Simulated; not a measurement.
Reactions of `[CH3][AlH][O][SiH2]O`.

Computed with an electronic-structure code on PBE0-D4/def2-TZVP structures; ΔE is electronic, products minus reactants. CBS: MP2 limit from def2 TZ/QZ plus the TZ coupled-cluster correction, frozen cores. This one scheme is used for every species. For Ge, Se outer-core shells are correlated without core-valence functions, which leaves a few kJ/mol of doubt a bond. Scalar relativity is left out up to krypton. Each species was taken in one conformer, which may not be the lowest.

(1) Order these by ΔE at CCSD(T)/CBS, lowest first. (Estimate.)
A. `[CH3][AlH][O][SiH2]O` + `B[SiH2][CH2][GeH3]` → `B[SiH2][CH2][AlH][CH3]` + `O[SiH2][O][GeH3]`
B. `[CH3][AlH][O][SiH2]O` + `BN(C)C` → `CN(C)[SiH2]O` + `B[O][AlH][CH3]`
C. `[CH3][AlH][O][SiH2]O` + `BN` → `NB[SiH2]O` + `[CH3][AlH][OH]`
D. `[CH3][AlH][O][SiH2]O` + CH₃SH → `[CH3][AlH][O][SiH3]` + `OCS`
E. `[CH3][AlH][O][SiH2]O` + `CF` → `[CH3][AlH][CH2]F` + `O[SiH2]O`
F. `[CH3][AlH][O][SiH2]O` + `[SiH3][SeH]` → `O[SiH2][Se][SiH3]` + `[CH3][AlH][OH]`

Largest T1 diagnostic: 0.013, for `NB[SiH2]O`.

## Answers

(1) F (+57.2 kJ/mol), B (+88.3 kJ/mol), A (+111.5 kJ/mol), C (+160.9 kJ/mol), E (+191.8 kJ/mol), D (+204.6 kJ/mol).

Wall-clock times of runs on species here (5 to 15 atoms): PBE0-D4/def2-TZVP relaxation (17 runs), 2.7 s to 2.5 min each; PBE0-D4/def2-TZVP vibrational analysis (15 runs), 7.5 s to 5 min each. They ran on 2 to 4 threads of various AMD EPYC, Arm Neoverse and Intel Xeon processors (where recorded). Some hosts were shared, and the program was a development build.
